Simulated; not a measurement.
The gradient vanishes at this geometry of [Cl3Ge]+.

```xyz
4

Cl    -1.5035    -1.3790     0.0721
Ge     0.0000     0.0000     0.0000
Cl    -0.4441     1.9898    -0.1023
Cl     1.9476    -0.6109     0.0302
```
Charge +1, spin multiplicity 1.

Is this stationary point a minimum or a saddle point for frozen-core MP2/def2-TZVP, restricted? Give the evidence from the Hessian.

Minimum. Modes (cm⁻¹): 148, 148, 156, 446, 563, 563.
